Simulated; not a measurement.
Reactions of `C[Si](O)(S)Cl`.

Isolated molecules relaxed with PBE0-D4/def2-TZVP; ΔE leaves out vibrations. CBS: MP2 limit from def2 TZ/QZ plus the TZ coupled-cluster correction, frozen cores. This one scheme is used for every species, atoms too. DFT in def2-TZVPP. No spin–orbit coupling; open shells (•) take unrestricted orbitals. Spin–orbit coupling would lower the free atoms: a little for C, Cl, O, S, Si. Bonds to Br are less sure, by a few kJ/mol each and by 10 to 20 or more in all where they break to atoms, as the def2 sets lack core-valence functions. Scalar relativity is left out up to krypton. One conformer a species, not always the lowest.

| reaction | CCSD(T)/CBS(def2) (eV) |
| --- | --- |
| `C[Si](O)(S)Cl` → `O[Si]Cl` + CH₃SH | 2.81 |
| `C[Si](O)(S)Cl` → `[CH2]` (triplet) + `O[SiH](S)Cl` | 5.12 |
| `C[Si](O)(S)Cl` + H–F → `C[Si](O)(F)Cl` + H₂S | -0.91 |
| `C[Si](O)(S)Cl` → `[SH]`• + `C[Si](O)Cl`• | ? |
| `C[Si](O)(S)Cl` → C• + Cl• + 5 H• + O• + S• + Si• | ? |
| `C[Si](O)(S)Cl` + `BF` → `C[Si](O)(S)BF` + HCl | 1.49 |
| `C[Si](O)(S)Cl` + HBr → `C[Si](O)(Cl)Br` + H₂S | ? |
| `C[Si](O)(S)Cl` + SiH₄ → `O[Si]([SiH3])(S)Cl` + CH₄ | 0.12 |
| `C[Si](O)(S)Cl` + H₂S → `O[Si](S)(S)Cl` + CH₄ | -0.56 |
| `C[Si](O)(S)Cl` + SiH₄ → `C[Si](O)([SiH3])S` + HCl | 1.21 |

Task: Fill in the missing values. (Estimate.)

Result: Computed: `C[Si](O)(S)Cl` → `[SH]`• + `C[Si](O)Cl`•: +4.22 eV; `C[Si](O)(S)Cl` → C• + Cl• + 5 H• + O• + S• + Si•: +38.04 eV; `C[Si](O)(S)Cl` + HBr → `C[Si](O)(Cl)Br` + H₂S: -0.38 eV.

Largest T1 diagnostic: 0.014, for `O[Si]Cl`.

Wall times of runs on species here (2 to 13 atoms): PBE0-D4/def2-TZVPP single point (20 runs), 0.15 to 7 s each on 2 to 4 threads, plus one NVIDIA H100 GPU for one of the runs; PBE0-D4/def2-TZVP vibrational analysis (17 runs), 1.2 s to 5.1 min each on 2 to 4 threads. They ran on various AMD EPYC, Arm Neoverse and Intel Xeon processors (where recorded). Some hosts and some GPUs were shared with other jobs. The program was a development build.
